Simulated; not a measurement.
Isolated molecules relaxed with PBE0-D4/def2-TZVP; ΔE leaves out vibrations. CCSD(T)/CBS adds triple-zeta CCSD(T) − MP2 to the extrapolated MP2 energy (def2 sets, frozen cores). This one scheme is used for every species. DFT in def2-TZVPP. Each species was taken in one conformer, which may not be the lowest.

Consider the cleavage of the Al–Si bond: `CS[SiH2][AlH][NH2]` + HCl → `[NH2][AlH][Cl]` + `CS[SiH3]`.

`CS[SiH2][AlH][NH2]`:

```xyz
13

C     1.192   -1.428    0.924
S     0.047   -0.734    2.149
Si   -1.526   -0.065    0.843
Al   -0.550    1.644   -0.616
N     0.399    1.079   -2.000
H     2.075   -1.761    1.469
H     0.747   -2.286    0.418
H     1.495   -0.682    0.187
H    -2.118   -1.241    0.133
H    -2.560    0.465    1.776
H    -0.577    3.207   -0.348
H     0.464    0.122   -2.307
H     0.911    1.680   -2.628
```

HCl:

Z-matrix (Å, degrees):
```
Cl
H 1 1.279
```

`[NH2][AlH][Cl]`:

```xyz
6

N     0.409    0.902   -0.034
Al   -0.417   -0.640    0.127
Cl    0.313   -2.253   -0.999
H     0.146    1.741    0.457
H     1.206    1.071   -0.626
H    -1.656   -0.821    1.075
```

`CS[SiH3]`:

Cartesian coordinates in Å:
```
C 1.115 1.037 -0.068
S 0.130 0.143 -1.306
Si -1.087 -1.010 -0.001
H 0.480 1.655 0.567
H 1.800 1.682 -0.617
H 1.695 0.346 0.544
H -1.978 -1.819 -0.867
H -1.895 -0.135 0.890
H -0.259 -1.900 0.857
```

CCSD(T)/CBS gives -164.1 kJ/mol.

(1) Another level gave -155.0 kJ/mol. Which?
A. CCSD(T)/def2-TZVPP
B. BLYP-D4/def2-TZVPP
C. ωB97M-V/def2-TZVPP
D. revPBE-D4/def2-TZVPP

Largest T1 diagnostic among the species: 0.012.

Answers

(1) B. BLYP-D4 -155.0, ωB97M-V -169.8, CCSD(T)/def2-TZVPP -161.5, revPBE-D4 -143.0 kJ/mol.

From BLYP to BHLYP (50 % exact exchange), in def2-TZVPP and without D4, ΔE moves by −15.6 kJ/mol. Leaving LDA and LC-ωPBE aside and taking each functional with its dispersion term where it has one, the values, not all of them listed here, spread over 29.0 kJ/mol, from BHLYP-D4 to PBE-D4. LDA lies +5.0 kJ/mol from PBE without D4.

CCSD(T)/CBS has its own doubt, a few kJ/mol and more with outer-core shells, so smaller differences from it don't rank the levels.

Wall times of runs on species here (2 to 13 atoms): BLYP-D4/def2-TZVPP single point (4 runs), 0.2 to 2.5 s each; PBE0-D4/def2-TZVPP single point (4 runs), 0.2 to 5.5 s each; revPBE-D4/def2-TZVPP single point (4 runs), 0.2 to 9 s each; wB97M-V/def2-TZVPP single point (4 runs), 0.8 to 20 s each; CCSD(T)/def2-TZVPP single point (4 runs), 0.25 s to 5.1 min each; PBE0-D4/def2-TZVP relaxation (4 runs), 0.65 to 81 s each. They ran on 2 to 4 threads of Arm Neoverse V2 (where recorded). Some hosts were shared, so the times are rough. The program was a development build.
